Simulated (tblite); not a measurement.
C5H12FNSi.
Z-matrix (Å and degrees, GFN2-xTB geometry), rows numbered from 1:
```
N 
Si  1  1.7217
C   2  1.9183  1  124.75
C   3  1.5416  2   90.57  1  -120.92
C   4  1.5438  3  100.05  2    13.52
C   5  1.5201  2  119.48  1  -107.78
C   6  1.5188  5  110.50  2    72.19
F   7  1.3770  6  110.90  5  -175.47
H   1  1.0061  2  119.02  3   -93.67
H   1  1.0074  2  119.37  3    45.90
H   2  1.4601  1  105.82  3   138.86
H   3  1.0870  2  119.42  1   121.39
H   3  1.0893  2  113.97  1    -6.93
H   4  1.0897  3  113.98  2   135.54
H   4  1.0894  3  110.58  2  -102.56
H   5  1.0932  2  112.71  1    20.90
H   6  1.0921  5  110.01  2   -47.82
H   6  1.0943  5  110.60  2  -166.74
H   7  1.0949  6  111.66  5    65.94
H   7  1.0953  6  110.89  5   -56.78
```

Level: GFN2-xTB in tblite, geometry and Hessian alike; calculated harmonic values, unscaled, isolated species. Against measured fundamentals such values can be off by several per cent, at times by over 20. Modes of hydrogen on silicon can be 10 to 20 % off. One conformer, not necessarily the lowest.

Harmonic wavenumbers (cm⁻¹): 57.6, 68.4, 90.5, 137.9, 166.1, 181.8, 216.8, 282.2, 349.6, 423.4, 503.4, 513.1, 565.2, 647.7, 659.3, 701.2, 743.7, 811.9, 820.0, 887.7, 924.2, 982.1, 1005.4, 1021.2, 1030.2, 1072.8, 1097.0, 1145.2, 1166.6, 1176.3, 1216.6, 1234.5, 1255.3, 1263.1, 1288.9, 1324.2, 1351.8, 1456.0, 1476.6, 1499.2, 1500.8, 1514.4, 2282.5, 2935.0, 2938.0, 2947.3, 2955.0, 2978.9, 2984.0, 2996.6, 3001.9, 3017.7, 3474.6, 3513.4.

A = 2557, B = 960.1, C = 756.8 MHz; mass 133.072 u (most abundant isotopes); point group C1, symmetry number 1.

Problem. What is the zero-point energy?

Solution. ½Σν̃ = 35927 cm⁻¹ = 102.72 kcal/mol.

Problem. What is S at 400 K and 1 bar for an ideal gas of classical rigid rotors and harmonic oscillators?

Solution. Translation 42.06, rotation 30.41, vibration 41.03: S = 113.5 cal/(mol K).

Problem. And Cp and H(400 K) − H(0)?

Solution. Cp = 50.23 cal/(mol K), of which vibrations give 42.28 (their classical limit is 54 R = 107.3); H(400 K) − H(0) = 11.71 kcal/mol without the zero-point energy, 8.53 from vibrations.

Problem. How do the functions run with temperature in this model?

Solution. 
```tsv
T (K)	S (cal/(mol K))	Cp (cal/(mol K))	H − H(0) (kcal/mol)	G − H(0) (kcal/mol)	ln q(vib)
150	79.2	24.2	2.44	-9.45	3.14
250	93.9	34.3	5.35	-18.12	5.89
298.15	100.4	39.5	7.12	-22.80	7.18
600	137.2	66.7	23.50	-58.81	15.23
900	167.4	82.3	46.04	-104.65	22.80
```

q(vib) and H(0) count from the zero-point level.

Problem. What must be added to the electronic energy to get the Gibbs energy at 400 K and 1 bar?

Solution. ZPE + [H(400 K) − H(0)] − T·S = 102.72 + 11.71 − 45.40 = 69.03 kcal/mol.

Hindered rotation and anharmonicity are outside this model. Other conformers, if any are populated, would add a mixing term that is left out. The structure is chiral; the term R ln 2 for an equal mix with its mirror image is left out.

The run took 1.9 s wall on one thread, Intel Xeon at 2.70 GHz (x86_64), shared host. This covers the Hessian and the dipole derivatives.
